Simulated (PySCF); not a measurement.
La(CN)3: from a saddle point downhill

PySCF 2.14.0, RKS BP86, La def2-SVP with ECP46, C def2-SVP, N def2-SVP; non-relativistic Hamiltonian with scalar-relativistic core potentials where named; density fitting; no spin-orbit coupling. Relaxed within the symmetry of its start, the geometry (D3h) is

```xyz
7

La    0.0000    0.0000    0.0000
C     2.4941    0.0000    0.0000
N     3.6761    0.0000    0.0000
C    -1.2471    2.1600    0.0000
N    -1.8380    3.1836    0.0000
C    -1.2471   -2.1600    0.0000
N    -1.8380   -3.1836    0.0000
```

and its lowest harmonic modes are -50, 46, 46, 71, 101, 101 cm⁻¹ (negative: unstable). It was moved along the lowest mode and relaxed again, within the group C3v that the move left.

**Question.** Where does it end, and how much lower?

**Answer.** In C3v, 0.033 eV lower, after 12 steps:
```xyz
7

La    0.0000    0.0000   -0.4517
C     2.4048    0.0000    0.1682
N     3.5738    0.0000    0.3421
C    -1.2024    2.0826    0.1682
N    -1.7869    3.0950    0.3421
C    -1.2024   -2.0826    0.1682
N    -1.7869   -3.0950    0.3421
```

**Question.** How do the contacts change?

**Answer.** 
```json
{"contact": "La1–C2 (CN)", "saddle (Å)": "2.494", "end (Å)": "2.483"}
{"contact": "La1–C4 (CN)", "saddle (Å)": "2.494", "end (Å)": "2.483"}
{"contact": "La1–C6 (CN)", "saddle (Å)": "2.494", "end (Å)": "2.483"}
```


**Question.** Is the end a minimum?

**Answer.** Yes; lowest modes 38, 44, 44, 112, 112, 125 cm⁻¹.

State: singlet.

Time and hardware: 4 timed runs behind this (inputs of 7 atoms) needed 38 to 88 s of wall time each, on 2 threads of Arm Neoverse N1. The hosts were shared with other jobs.
